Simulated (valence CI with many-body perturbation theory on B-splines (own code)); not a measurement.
The numbers below are computed, except where a source is named.
## Ladder of approximations for Og87+

Level of theory: configuration interaction combined with many-body perturbation theory (CI+MBPT): three valence electrons over a frozen Dirac-Fock core [Ar] 3d10, a basis of 11 s, 11 p, 9 d, 7 f, 5 g, 2 h, 1 i functions for each j, with the one-electron correlation potential Σ1 (screened to all orders), the two-electron term Σ2, the three-electron term Σ3, Breit, model QED; selected single and double excitations, second order for the rest (own B-spline code, finite nucleus).

No measured spectrum was set against this ion. As an estimate, large intervals hold to a few tenths of a per cent, small ones and those within an open d or f shell to about a per cent. The list stops below the first excitations out of the core. The start configuration was taken from a lighter ion of the sequence.

Each rung adds one term. CI alone is the Dirac-Coulomb CI over the frozen core; QED comes last and gives the full result, which names the levels. Energies are above (4s^2 4p1/2) J=1/2 on the same rung, in × 10³ cm⁻¹.

Levels are named by their leading jj configuration (3d3/2^4 stands for four electrons in 3d with j = 3/2), which in mixed levels can hold well under half, so a name can repeat and another be missing. Letters in brackets count levels of one name in rising energy.

```csv
Level,CI alone
(4s 4p1/2^2) J=1/2,1784.6
(4s^2 4p3/2) J=3/2,10836
(4s 4p1/2 4p3/2) J=3/2 [a],12381
(4s 4p1/2 4p3/2) J=5/2,12530
(4s 4p1/2 4p3/2) J=3/2 [b],12699
(4s 4p1/2 4p3/2) J=1/2,12725
(4s^2 4d3/2) J=3/2,13560
(4p1/2^2 4p3/2) J=3/2,14484
(4s 4p1/2 4d3/2) J=3/2 [a],14962
(4s 4p1/2 4d3/2) J=5/2,15112
(4s 4p1/2 4d3/2) J=1/2,15318
(4s^2 4d5/2) J=5/2,15354
(4s 4p1/2 4d3/2) J=3/2 [b],15361
(4s 4p1/2 4d5/2) J=5/2 [a],16912
(4s 4p1/2 4d5/2) J=7/2,17040
(4p1/2^2 4d3/2) J=3/2,17013
```

Question: What do these energies become with core correlation, Breit and QED?

Answer: (4s 4p1/2^2) J=1/2 1794.0 (+9.43); (4s^2 4p3/2) J=3/2 10732 (-104.19); (4s 4p1/2 4p3/2) J=3/2 [a] 12292 (-89.79); (4s 4p1/2 4p3/2) J=5/2 12433 (-97.87); (4s 4p1/2 4p3/2) J=3/2 [b] 12597 (-101.91); (4s 4p1/2 4p3/2) J=1/2 12622 (-102.93); (4s^2 4d3/2) J=3/2 13419 (-141.44); (4p1/2^2 4p3/2) J=3/2 14390 (-93.62); (4s 4p1/2 4d3/2) J=3/2 [a] 14843 (-118.06); (4s 4p1/2 4d3/2) J=5/2 14986 (-125.71); (4s 4p1/2 4d3/2) J=1/2 15186 (-131.24); (4s^2 4d5/2) J=5/2 15197 (-157.42); (4s 4p1/2 4d3/2) J=3/2 [b] 15228 (-132.85); (4s 4p1/2 4d5/2) J=5/2 [a] 16769 (-142.58); (4s 4p1/2 4d5/2) J=7/2 16889 (-151.13); (4p1/2^2 4d3/2) J=3/2 16897 (-115.81).

Question: How does the ionisation energy move along the ladder, and which term matters most?

Answer: CI alone 9159.5, + Σ1 9162.5, + Σ2 9163.2, + Σ3 9163.1, + Breit 9139.9, + QED 9137.3 eV. The largest step is Breit, -23.2 eV.

Cost: the calculation behind this needed 1.8 min (wall time) on one thread of Arm Neoverse V2. The host was shared with other jobs, which can slow a run.
